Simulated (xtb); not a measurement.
C3H8OSi2, SMILES O([Si@@H]1C=C[SiH2]1)C. All values are semi-empirical tight-binding results from xtb (GFN2-xTB unless named), good for trends rather than for accurate numbers. Coordinates come from a GFN2-xTB optimisation. The structure was generated by enumeration; whether it is a known compound was not checked. One conformer was computed; it need not be the lowest.

Optimised geometry:

```xyz
14

C      2.8788    -0.3453     0.1686
O      1.6274     0.2291     0.3951
Si     0.1708    -0.4888     0.5179
C     -0.7263    -1.0057    -1.0891
C     -1.7065    -0.1015    -1.2237
Si    -1.5040     1.0858     0.2495
H      3.6343     0.4326     0.2864
H      2.9385    -0.7539    -0.8430
H      3.0756    -1.1487     0.8830
H      0.2825    -1.6290     1.4450
H     -0.5709    -1.8253    -1.7808
H     -2.4256    -0.1072    -2.0324
H     -2.6562     1.0720     1.1609
H     -1.3100     2.4837    -0.1578
```
Charge 0, spin multiplicity 1.

Computed properties:
orbital gap: 3.26 eV
dipole moment: 1.56 D
zero-point energy: 60.5 kcal/mol
G − E(el) at 298.15 K (modified RRHO): 39.5 kcal/mol
static polarisability (D4 model): 93.0 bohr³
solvation energy, GFN2-xTB/ALPB(water): 0.1 kcal/mol
solvation energy, GFN2-xTB/ALPB(dmso): -4.8 kcal/mol

Computed atomic charges and the Wiberg bond orders between heavy atoms:
charges (e) C1 0.05, O2 -0.38, Si3 0.44, C4 -0.15, C5 -0.15, Si6 0.37, H7 0.05, H8 0.03, H9 0.03, H10 -0.09, H11 0.01, H12 0.01, H13 -0.12, H14 -0.08. Bond orders C1–O2 1.00, O2–Si3 1.13, Si3–C4 0.90, C4–C5 1.96, Si3–Si6 0.80, C5–Si6 0.93.
